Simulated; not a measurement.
Pb4+, 78 electrons, occupied as [Xe] 4f14 5d10 (the NIST ground configuration). All-electron calculation, Dirac Kohn-Sham, PBE, spin-unpolarised, spherical densities, finite nucleus; Fermi nuclear charge, rms radius 5.5012 fm. Program: a radial shooting solver on a logarithmic mesh with Libxc functionals.

X-ray form factor f0, the Fourier transform of the density (f0(0) = 78):

sin(theta)/lambda (1/angstrom)  f0 (electrons)
0.05                                    77.381
0.1                                     75.602
0.15                                    72.883
0.2                                     69.517
0.25                                    65.812
0.3                                     62.031
0.4                                     54.925
0.5                                     48.907
0.6                                     43.968
0.8                                     36.287
1                                       30.262
1.25                                    24.318
1.5                                     20.054
2                                       15.327

Run time: the calculation behind this took 0.17 s on one thread (processor not recorded).
